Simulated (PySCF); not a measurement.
Isomers of C6H13N. The calculation used TDDFT PBE0/def2-SVPD, vertical, gas phase, core orbitals frozen in the response (PySCF). Geometries: GFN2-xTB; one conformer of each isolated species. Triplets are in the Tamm–Dancoff approximation.

Question: Rank by computed lowest singlet excitation energy, lowest first.
A. `[H]/N=C/[C@@H](C)CCC`
B. `C1C(NCC)CC1`
C. `CC/C=N\CCC`
D. `C=N[C@H](C)CCC`
E. `C=CCCNCC`
F. `C=CCC(C)(C)N`

Answer: C (4.74 eV), D (4.93 eV), A (5.24 eV), E (5.55 eV), B (5.98 eV), F (6.18 eV).

```tsv
SMILES	S1 (eV)	T1 (eV)	f (S1)	α (au)	HOMO (eV)	first f ≥ 0.01 (nm)	S1 mainly
CC/C=N\CCC	4.74	3.98	0.003	82.9	-6.70	194	H→L (98%)
C=N[C@H](C)CCC	4.93	4.07	0.001	82.8	-7.22	174	H→L (99%)
[H]/N=C/[C@@H](C)CCC	5.24	4.39	0.003	81.7	-7.31	178	H→L (98%)
C=CCCNCC	5.55	4.47	0.012	84.3	-6.37	223	H→L (98%)
CCNC1CCC1	5.98	5.76	0.008	80.2	-6.36	189	H→L (92%)
C=CCC(C)(C)N	6.18	4.42	0.019	82.8	-6.85	201	H→L (81%)
```

H and L stand for HOMO and LUMO.

- `CC/C=N\CCC`: Löwdin shares by element: HOMO nitrogen 55%, carbon 29% or more (atoms not listed hold the other 16%); LUMO carbon 42% or more, nitrogen 29%, hydrogen 5% or more (atoms not listed hold the other 23%).
- `C=N[C@H](C)CCC`: Löwdin shares by element: HOMO nitrogen 58%, carbon 24% or more, hydrogen 6% or more; LUMO carbon 38% or more, nitrogen 36%, hydrogen 16% or more.
- `[H]/N=C/[C@@H](C)CCC`: Löwdin shares by element: HOMO nitrogen 58%, carbon 23% or more, hydrogen 8% or more; LUMO carbon 41% or more, nitrogen 36%, hydrogen 6% or more (atoms not listed hold the other 18%).
- `C=CCCNCC`: Löwdin shares by element: HOMO nitrogen 58%, carbon 20% or more, hydrogen 5% or more (atoms not listed hold the other 17%); LUMO carbon 63% or more, hydrogen 12% or more (atoms not listed hold the other 25%).
- `CCNC1CCC1`: Löwdin shares by element: HOMO nitrogen 56%, carbon 19% or more, hydrogen 5% or more (atoms not listed hold the other 20%); LUMO carbon 28% or more, hydrogen 17% or more (atoms not listed hold the other 56%).
- `C=CCC(C)(C)N`: Löwdin shares by element: HOMO nitrogen 57%, carbon 19% or more, hydrogen 6% or more (atoms not listed hold the other 19%); LUMO carbon 66% or more, hydrogen 12% or more (atoms not listed hold the other 21%).

Time and hardware: 6 timed runs behind this (TDDFT PBE0/def2-SVPD; inputs of 20 atoms) needed 43 to 81 s of wall time each (median 68 s), on one thread of various Arm Neoverse and Intel Xeon processors (where recorded). Some hosts were shared, so the times are rough.
